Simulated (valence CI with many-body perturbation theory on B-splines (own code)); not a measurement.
**A CI+MBPT run for Ac40+**

Calculated by configuration interaction combined with many-body perturbation theory (CI+MBPT): three valence electrons over a frozen Dirac-Fock core [Kr] 4d10, radial functions for each j: 7 s, 7 p, 7 d, 7 f, 4 g, 2 h, with the one-electron correlation potential Σ1 (screened to all orders), the two-electron term Σ2, the three-electron term Σ3, Breit, model QED; selected single and double excitations, second order for the rest, scaled by the run's own slope (own B-spline code, finite nucleus).

Command, and the settings that its task file holds:

```sh
python run_cv.py task.json out
```

```
atom Ac  Z=89  mass_number=227  rms_radius_fm=5.6697
core [Kr] 4d10
valence 4f3
avg = 1
basis = M
beyond = 1
breit = 1
cap = 32000
capref = 2200
cscale = 1
de = 0.0
dress = 0
eps = 2e-08
extrap = 1
h = 0.27
hh = 1
l2 = 3
lcore = 6
maxit = 60
n2 = 5
natural = 1
nlev = 190
nno = [4, 4, 4, 5, 3, 2]
nroot = 40
nsp = [3, 3, 3, 2, 1, 0]
pt2 = 1
qed = 1
rpa = 1
s1 = 1
s2 = 1
s3 = 1
screen = 1
tol = 2e-05
whole = 1
```

It took 48 s on 1 thread of Intel(R) Xeon(R) Processor @ 2.30GHz (shared host).

Log. The first blocks belong to the next ion, which gives the ionisation energy. Fields: 2J, parity (1 odd), roots, reference size, generating configurations, candidates as configurations/state functions, variational space P, stored matrix elements, Davidson steps; e2 is the range of second-order energies in hartree. The first line gives the box (bohr), its intervals, the orbitals and the steps of their self-consistent field. Window is the range of levels sought, series limit the energy at which the first omitted orbital would enter, core excitation an estimate of the first excitation out of the core, left out the lowest levels not solved, and shifts from estimates the range by which levels moved from their first estimate, all in cm⁻¹.

```
rmax 3.6 intervals 57 orbitals 61 references ['4f3', '4f2 5s', '4f2 5p', '4f2 5d', '4f 5s2'] scf 3 t 1.3
2J=8 par=0 roots 2 ref 30 generators 2 cand 611/611 P 469/469 nnz 0 it 0
2J=8 par=0 roots 2 ref 30 generators 4 cand 172/172 P 579/579 nnz 0 it 0
   second order: generators 6 cand 62/62 e2 -0.00000 -0.00000
2J=4 par=0 roots 2 ref 45 generators 3 cand 659/659 P 562/562 nnz 0 it 0
2J=4 par=0 roots 2 ref 45 generators 3 cand 142/142 P 660/660 nnz 0 it 0
   second order: generators 6 cand 44/44 e2 -0.00000 -0.00000
2J=10 par=0 roots 2 ref 15 generators 2 cand 432/432 P 353/353 nnz 0 it 0
2J=10 par=0 roots 2 ref 15 generators 4 cand 94/94 P 402/402 nnz 0 it 0
   second order: generators 8 cand 45/45 e2 -0.00000 -0.00000
reference levels 1493, estimated 240, window 3698746 1/cm; series limit 8849250, core excitation 2311716
2J=9 par=1 roots 12 ref 118 generators 9 cand 2393/6349 P 2030/6295 nnz 8.3e+06 it 5
2J=9 par=1 roots 12 ref 118 generators 10 cand 1095/2671 P 2478/7421 nnz 1.1e+07 it 7
   second order: generators 15 cand 3469/10623 e2 -0.00002 -0.00000
2J=3 par=1 roots 11 ref 111 generators 10 cand 2313/5072 P 2238/5462 nnz 5.6e+06 it 4
2J=3 par=1 roots 11 ref 111 generators 10 cand 1054/2220 P 2710/6543 nnz 7.5e+06 it 4
   second order: generators 16 cand 2162/5295 e2 -0.00002 -0.00000
2J=11 par=1 roots 9 ref 91 generators 7 cand 1871/4578 P 1782/5264 nnz 6e+06 it 4
2J=11 par=1 roots 9 ref 91 generators 8 cand 886/1904 P 2153/6106 nnz 7.7e+06 it 3
   second order: generators 14 cand 3029/8487 e2 -0.00002 -0.00000
2J=5 par=1 roots 12 ref 133 generators 10 cand 2707/6993 P 2124/6398 nnz 8.1e+06 it 4
2J=5 par=1 roots 12 ref 133 generators 10 cand 1359/3227 P 2670/7802 nnz 1.1e+07 it 4
   second order: generators 17 cand 5159/15094 e2 -0.00003 -0.00000
2J=13 par=1 roots 6 ref 56 generators 6 cand 1124/2539 P 1565/4025 nnz 3.6e+06 it 3
2J=13 par=1 roots 6 ref 56 generators 6 cand 534/1070 P 1775/4498 nnz 4.3e+06 it 4
   second order: generators 12 cand 2486/6652 e2 -0.00001 -0.00000
2J=7 par=1 roots 12 ref 135 generators 8 cand 2690/7352 P 1937/6400 nnz 8.4e+06 it 4
2J=7 par=1 roots 12 ref 135 generators 9 cand 1466/3587 P 2598/8157 nnz 1.2e+07 it 4
   second order: generators 15 cand 3879/12233 e2 -0.00003 -0.00000
2J=15 par=1 roots 4 ref 29 generators 5 cand 415/865 P 1137/2647 nnz 1.8e+06 it 3
...
2J=11 par=0 roots 4 ref 89 generators 6 cand 1714/4510 P 2066/5922 nnz 6.5e+06 it 4
   second order: generators 12 cand 4764/13817 e2 -0.00001 -0.00001
2J=1 par=0 roots 4 ref 62 generators 6 cand 1322/2023 P 2086/3355 nnz 1.8e+06 it 4
2J=1 par=0 roots 4 ref 62 generators 9 cand 1340/2099 P 2421/3918 nnz 2.4e+06 it 5
   second order: generators 11 cand 2303/3694 e2 -0.00001 -0.00000
2J=13 par=0 roots 3 ref 59 generators 5 cand 1687/3981 P 1490/3858 nnz 2.8e+06 it 3
2J=13 par=0 roots 3 ref 59 generators 5 cand 1152/2681 P 1817/4701 nnz 4.2e+06 it 3
   second order: generators 9 cand 1479/3780 e2 -0.00001 -0.00000
left out: unestimated 5377336, estimated 4052730, shifts from estimates -5 to 16
operators 3.8
```

The Davidson iterations converged.

No measured spectrum was set against this ion. As an estimate, large intervals hold to a few tenths of a per cent, small ones and those within an open d or f shell to about a per cent. Excitations out of the core, of the other parity, are not computed and may begin above about 229 eV (a cautious bound); beyond it only levels of the ground parity were kept, without lifetimes.

```
Valence energy                            : -207.8259 hartree
Ionisation energy                         : 1814.8 eV (NIST: 1820 ± 90 eV (theoretical))
Reference configurations for the orbitals : 4f3, 4f2 5s, 4f2 5p, 4f2 5d, 4f 5s2
Radial orbitals                           : 61
Box radius                                : 3.642 bohr
Largest variational space                 : 8157
Lowest levels                             : (4f5/2^3) J=9/2 0.000, (4f5/2^3) J=3/2 6.648, (4f5/2^2 4f7/2) J=11/2 [a] 10.176, (4f5/2^3) J=5/2 10.655, (4f5/2^2 4f7/2) J=9/2 [a] 13.947, (4f5/2^2 4f7/2) J=13/2 15.516, (4f5/2^2 4f7/2) J=5/2 [a] 16.233, (4f5/2^2 4f7/2) J=3/2 [a] 16.453, (4f5/2^2 4f7/2) J=7/2 [a] 16.614, (4f5/2^2 4f7/2) J=15/2 18.841, (4f5/2^2 4f7/2) J=7/2 [b] 19.291, (4f5/2^2 4f7/2) J=1/2 21.674, (4f5/2^2 4f7/2) J=11/2 [b] 21.803, (4f5/2^2 4f7/2) J=3/2 [b] 21.813 eV
```

Levels are named by their leading jj configuration (3d3/2^4 stands for four electrons in 3d with j = 3/2), which in mixed levels can hold well under half, so a name can repeat and another be missing. Letters in brackets count levels of one name in rising energy.
